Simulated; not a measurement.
Task: The mean radii <r> (bohr) of the occupied orbitals of an atom or ion are listed with their occupations. Method: scalar-relativistic Kohn-Sham, exchange-only LDA, spin-polarised, spherical densities, point nucleus; computed with a radial shooting solver on a logarithmic mesh with Libxc functionals.

orbital  occ.      <r>
1s up       1  0.01177
1s down     1  0.01177
2s up       1  0.04939
2s down     1  0.04939
2p up       3  0.04750
2p down     3  0.04750
3s up       1   0.1277
3s down     1   0.1277
3p up       3   0.1344
3p down     3   0.1344
3d up       5   0.1228
3d down     5   0.1228
4s up       1   0.2720
4s down     1   0.2720
4p up       3   0.2965
4p down     3   0.2963
4d up       5   0.3039
4d down     5   0.3037
4f up       7   0.2892
4f down     7   0.2888
5s up       1   0.5152
5s down     1   0.5142
5p up       2   0.5625

Name the element and its charge. Open shells, if any, are filled with parallel spins first.

Result: Z = 101, mendelevium, charge +37: Md37+ in [Kr] 4d10 4f14 5s2 5p2. The 1s radius gives Z: for a bare nucleus <r> = (2 gamma + 1)/(2Z) with gamma = sqrt(1 - (Z/c)^2), 0.01164 bohr for Z = 101, and screening makes it slightly larger (0.01177 here). The occupations add up to 64, and the charge is Z minus that.

The run behind this needed 0.27 s of wall time on one thread (processor not recorded).
